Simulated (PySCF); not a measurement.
silane (H4Si), singlet, geometry from GFN2-xTB.

PySCF was given this input:
```python
from pyscf import gto, scf, dft

mol = gto.M(
    atom='''
Si   -0.00000000    0.00000000   -0.00000000
H     0.85687118    0.83207387    0.84090169
H    -0.85685565   -0.82713035    0.84578045
H    -0.82961346    0.85438800   -0.84584481
H     0.82959793   -0.85933152   -0.84083733
''',
    basis='3-21g',
    verbose=5,
)

mf = dft.RKS(mol)
mf.xc = 'camb3lyp'
mf.kernel()
```

Task: What does this run give for the dipole moment, Mulliken (on the basis functions themselves) charges in atom order, HOMO-LUMO gap?

Result: 
dipole moment: 0.00 D
Mulliken (on the basis functions themselves) charges in atom order: Si1 0.43, H2 -0.11, H3 -0.11, H4 -0.11, H5 -0.11
HOMO-LUMO gap: 14.49 eV
